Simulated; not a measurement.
Task: The mean radii <r> (bohr) of the occupied orbitals of an atom or ion are listed with their occupations. Calculated with a radial shooting solver on a logarithmic mesh with Libxc functionals: scalar-relativistic Kohn-Sham, PBE, spin-unpolarised, spherical densities, point nucleus.

| orbital | occ. | <r> |
|---|---|---|
| 1s | 2 | 0.01341 |
| 2s | 2 | 0.05624 |
| 2p | 6 | 0.05257 |
| 3s | 2 | 0.1430 |
| 3p | 6 | 0.1466 |
| 3d | 10 | 0.1326 |
| 4s | 2 | 0.2826 |
| 4p | 2 | 0.2950 |

Name the element and its charge.

Result: Z = 93, neptunium, charge +61: Np61+ in [Ar] 3d10 4s2 4p2. The 1s radius gives Z: for a bare nucleus <r> = (2 gamma + 1)/(2Z) with gamma = sqrt(1 - (Z/c)^2), 0.01327 bohr for Z = 93, and screening makes it slightly larger (0.01341 here). The occupations add up to 32, and the charge is Z minus that.

Timing: the calculation behind this took 0.1 s of wall time on one thread (processor not recorded).
